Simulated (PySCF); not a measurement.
C₄H₁₀N₂OSi₂.
SMILES with atom numbers: `[CH3:1][c:2]1[cH:3][n:4][cH:5][n:6]1[SiH2:7][O:8][SiH3:9]` (hydrogens: H10, H11, H12 on C1; H13 on C3; H14 on C5; H15, H16 on Si7; H17, H18, H19 on Si9)

Structure used (PBE0-D3(BJ)/def2-SVP), in Å, numbered top down from 1:
```xyz
19
C4H10N2OSi2 angstrom
C     -2.2670    0.6290   -0.2956
C     -1.6386   -0.6754    0.0442
C     -2.1821   -1.8793    0.4222
N     -1.2031   -2.8118    0.6388
C     -0.0805   -2.1952    0.3970
N     -0.2645   -0.8819    0.0267
Si     0.9855    0.3078   -0.3858
O      2.4309   -0.4337   -0.2315
Si     3.7426   -1.4175    0.0017
H     -3.3597    0.5400   -0.2341
H     -1.9622    1.4331    0.3957
H     -2.0206    0.9576   -1.3196
H     -3.2395   -2.1127    0.5478
H      0.9118   -2.6403    0.4708
H      0.8800    1.4581    0.5511
H      0.7768    0.7594   -1.7875
H      3.7393   -2.4982   -1.0260
H      3.6730   -2.0227    1.3633
H      4.9827   -0.6015   -0.1260
```

Level of theory: TDDFT CAM-B3LYP/def2-SVPD, vertical, gas phase, core orbitals frozen in the response in PySCF 2.14.0, density-fitted response routines.

Frontier orbitals with the atoms that hold most of them (Löwdin shares over 4%, at most four atoms; ? is withheld):

| orbital | ε (eV) | atoms |
| --- | --- | --- |
| LUMO+2 | 1.30 | Si9 32%, C1 11%, H19 8%, H17 6% |
| LUMO+1 | 0.97 | Si9 20%, Si7 19%, C1 9%, H15 7% |
| LUMO | 0.49 | Si9 23%, Si7 23%, O8 12%, H17 8% |
| HOMO | -7.71 | ? |
| HOMO-1 | -9.10 | ? |
| HOMO-2 | -9.34 | N6 31%, N4 29%, C3 12%, C5 8% |
| HOMO-3 | -10.51 | O8 32%, Si9 18%, H17 13%, H18 10% |

(1) Which atoms hold the HOMO-1, and with what shares?

(2) Which atoms hold the HOMO, and with what shares?

(3) The HOMO–LUMO gap is 8.20 eV. Where does the response calculation put the lowest singlet, and from which orbitals?

Answers

(1) N4 (bonded to 2 C) 66%; C3 (bonded to C, N and H) 10%; C5 (bonded to 2 N and H) 9%; N6 (bonded to 2 C and Si) 4%. By element: nitrogen 71%, carbon 20% or more.

(2) C2 (bonded to 2 C and N) 27%; C3 (bonded to C, N and H) 23%; C5 (bonded to 2 N and H) 20%; N4 (bonded to 2 C) 9%. By element: carbon 70% or more, nitrogen 9% or more.

(3) S1 is at 5.91 eV (f = 0.0004), 2.30 eV below the gap, made of HOMO→LUMO (88%). Without the coupling terms of the response equations the lowest excitation would equal the gap.

Next come S2 at 6.08 eV (f 0.0003), HOMO→LUMO+1 (61%), HOMO→LUMO+2 (28%); S3 at 6.21 eV (f 0.166), HOMO→LUMO+3 (93%); S4 at 6.51 eV (f 0.0023), HOMO-1→LUMO+3 (90%); S5 at 6.88 eV (f 0.0001), HOMO→LUMO+4 (76%), HOMO→LUMO+1 (11%).

Löwdin shares depend on the basis, the more so with diffuse functions.

Hardware: one thread, Arm Neoverse V1 (aarch64), no GPU, shared host. Cost: 3.7 min wall, 1.5 GiB resident at most.

One conformer stands for the species.
